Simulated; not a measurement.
Two structures of C₂H₆OSi, closed shell, reached by relaxing down either side of one saddle point (PBE0-D4/def2-TZVP). Energies are electronic, without zero-point energy. Computed with an electronic-structure code (basis: def2-TZVPP and def2-QZVPP); correlated methods freeze the cores. Extrapolation: Hartree–Fock as exp(−7.88 √X), correlation as X^−2.97. First:

```xyz
10
angstrom
H -0.4067 0.6904 -2.2878
C 0.0261 0.0760 -1.4977
C -0.4218 0.5548 -0.1476
Si 0.1743 -0.3325 1.4688
O -1.1622 1.5005 -0.0107
H -0.2634 -0.9714 -1.6314
H 1.1192 0.1032 -1.5535
H 0.8875 0.6736 2.2939
H -1.0326 -0.8162 2.1838
H 1.0797 -1.4784 1.1822
```

Second:

```xyz
10
angstrom
H -0.9790 1.7776 -1.2085
C 0.3395 -0.2633 -1.4083
C -0.1551 0.3042 -0.3086
Si 0.0934 -0.4193 1.4067
O -0.8843 1.4535 -0.3049
H 0.9118 -1.1783 -1.3441
H 0.1901 0.1639 -2.3978
H 0.8085 0.5526 2.2733
H -1.2204 -0.7309 2.0259
H 0.8955 -1.6599 1.2662
```

Problem. Which bonds change from the first to the second?

Solution. C₂H₆OSi (CC(=O)[SiH3]) → C₂H₆OSi (C=C(O)[SiH3]); bonds formed: H1–O5; bonds broken: H1–C2.

Problem. Give the saddle point's structure and its height above each. (To be estimated.)

Solution. Computed: 275.2 kJ/mol above the first and 254.0 kJ/mol above the second (CCSD(T) at an estimated basis limit (MP2 extrapolated from triple and quadruple zeta, plus CCSD(T) − MP2 in triple zeta)).
H1  (-0.916, 0.885, -1.590)
C2  (0.238, -0.035, -1.484)
C3  (-0.310, 0.293, -0.222)
Si4  (0.078, -0.408, 1.501)
O5  (-1.167, 1.234, -0.377)
H6  (0.642, -1.016, -1.713)
H7  (0.837, 0.787, -1.881)
H8  (1.201, 0.397, 2.043)
H9  (-1.103, -0.318, 2.392)
H10  (0.501, -1.819, 1.330)
(Å)

The T1 diagnostic stays at or below 0.020.

For scale, one of the runs: CCSD(T)/def2-TZVPP, 219 basis functions, launched by `dft run in.yaml --threads 4 --pin off --events-out ev --progress --plain --max-ram 9574MiB`. Hardware: 4 CPU threads of an Arm Neoverse V2, shared host. Wall time 42 s; peak host memory 3.4 GiB.
